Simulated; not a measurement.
Reactions of H₄SSeSn, SMILES `[SH][SnH2][SeH]`.

Program: an electronic-structure code. Geometries: PBE0-D4/def2-TZVP. ΔE: electronic, gas phase. CBS: MP2 limit from def2 TZ/QZ plus the TZ coupled-cluster correction, frozen cores. This one scheme is used for every species, atoms too. No spin–orbit coupling; open shells (•) take unrestricted orbitals. Spin–orbit coupling would lower the free atoms: a little for S; clearly for Se; strongly for Sn. Elements past krypton have def2 core potentials. Bonds to Se, Sn are less sure, by a few kJ/mol each and by 10 to 20 or more in all where they break to atoms, as the def2 sets lack core-valence functions. Scalar relativity is left out up to krypton. Each species was taken in one conformer, which may not be the lowest.

(1) Order these by ΔE at CCSD(T)/CBS, lowest first. (An estimate is asked.)
A. `[SH][SnH2][SeH]` + CH₄ → `[CH3][SnH2][SeH]` + H₂S
B. `[SH][SnH2][SeH]` → 4 H• + S• + Se• + Sn•
C. `[SH][SnH2][SeH]` + acetonitrile → `N#CC[SeH]` + `[SH][SnH3]`
D. `[SH][SnH2][SeH]` + H₂O → `[OH][SnH2][SeH]` + H₂S
E. `[SH][SnH2][SeH]` + H₂ → `[SH][SnH3]` + H₂Se
F. `[SH][SnH2][SeH]` + H₂Se → `[SeH][SnH2][SeH]` + H₂S
G. `[SH][SnH2][SeH]` + `[CH3][AlH][SiH3]` → `[CH3][AlH][SiH2][SeH]` + `[SH][SnH3]`
H. `[SH][SnH2][SeH]` + HCl → `[Cl][SnH2][SeH]` + H₂S

Largest T1 diagnostic: 0.012, for `[SH][SnH3]`.

## Answers

(1) H (-30.4 kJ/mol), F (-20.1 kJ/mol), G (+22.5 kJ/mol), D (+41.7 kJ/mol), E (+68.4 kJ/mol), A (+79.7 kJ/mol), C (+152.6 kJ/mol), B (+1760.6 kJ/mol).

Wall times of runs on species here (2 to 11 atoms): PBE0-D4/def2-TZVP relaxation (16 runs), 0.15 s to 3.3 min each; PBE0-D4/def2-TZVP vibrational analysis (16 runs), 0.15 s to 2.5 min each. They ran on 2 to 4 threads of various AMD EPYC, Arm Neoverse and Intel Xeon processors (where recorded). Some hosts were shared, and the program was a development build.
